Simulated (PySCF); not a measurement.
Species: C5H12O2Si.
Geometry (PBE0-D3(BJ)/def2-SVP, Å), atoms numbered from 1 in this order:
```xyz
20
C5H12O2Si angstrom
C     -3.108   -0.538    0.086
C     -1.716   -0.506   -0.494
O     -0.806   -0.206    0.529
C      0.539   -0.252    0.157
C      1.375   -0.209    1.442
O      2.714    0.093    1.119
Si     2.849    0.957   -0.319
C      1.011    0.906   -0.737
H     -3.176   -1.293    0.883
H     -3.367    0.440    0.520
H     -3.848   -0.781   -0.691
H     -1.463   -1.485   -0.952
H     -1.655    0.248   -1.305
H      0.750   -1.209   -0.368
H      0.939    0.560    2.108
H      1.334   -1.173    1.972
H      3.739    0.236   -1.277
H      3.391    2.330   -0.102
H      0.531    1.837   -0.387
H      0.766    0.770   -1.800
```

Computed with PySCF at PBE0/pcSseg-1, non-relativistic, on one gas-phase PBE0-D3(BJ)/def2-SVP geometry that isn't relaxed in the solvent. The solvent is an IEF-PCM continuum (van der Waals radii × 1.2). Specific hydrogen bonds and non-electrostatic terms are outside this model.

| run | E − E(gas) (kcal/mol) | HOMO (eV) | HOMO–LUMO gap (eV) | dipole (D) |
| --- | --- | --- | --- | --- |
| gas | 0.00 | -7.48 | 8.01 | 2.40 |
| P | -4.44 | -7.39 | 7.96 | 3.15 |
| Q | -3.07 | -7.40 | 7.97 | 2.89 |

Problem. The runs were made in chloroform and water. Which run belongs to which solvent?

Solution. P = water, Q = chloroform. The dielectric constants are 4.711 (chloroform), 78.36 (water), and the energy falls further as ε rises. In this model the ground state sees the solvent through ε alone.

Problem. How constant is the ratio of the lowering to (ε − 1)/(2ε + 1)?

Solution. 
```json
{"solvent": "chloroform", "(ε − 1)/(2ε + 1)": "0.356", "E − E(gas) (kcal/mol)": "-3.07", "ratio (kcal/mol)": "-8.6", "polarisation term (kcal/mol)": "-3.35"}
{"solvent": "water", "(ε − 1)/(2ε + 1)": "0.490", "E − E(gas) (kcal/mol)": "-4.44", "ratio (kcal/mol)": "-9.1", "polarisation term (kcal/mol)": "-5.07"}
```

The ratio changes by +5.0 % in size from chloroform to water. The polarisation term is half the interaction of the solute with the induced surface charges.

On one thread of an Arm Neoverse V1, no GPU, on a shared host, this took 36 s wall and 1.1 GiB of memory at its peak. This is the whole shielding run at PBE0/pcSseg-1 in water, SCF included.
